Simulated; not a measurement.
**Question.** Name a neutral molecule of C, F, Si and H with HOMO energy (PBE/def2-TZVPP) between -7.00 and -6.70 eV and LUMO energy (PBE0/def2-TZVPP) between -0.05 and 0.25 eV (PBE0-D4/def2-TZVP geometry).

**Answer.** `CC(F)[SiH2][SiH3]` (-6.81 eV, 0.03 eV); `CC(F)[SiH2]F` (-6.99 eV, 0.08 eV); `CC1=C(F)[SiH]1F` (-6.84 eV, 0.01 eV); `C[SiH]([SiH3])CF` (-6.76 eV, 0.24 eV). Other molecules can fit too; these were computed, each in one conformer that needn't be the lowest.

Wall times of runs on species here: PBE0-D4/def2-TZVP relaxation (4 runs), 17 to 42 s each. They ran on 4 threads of various AMD EPYC, Arm Neoverse and Intel Xeon processors. Shared hosts; development build.
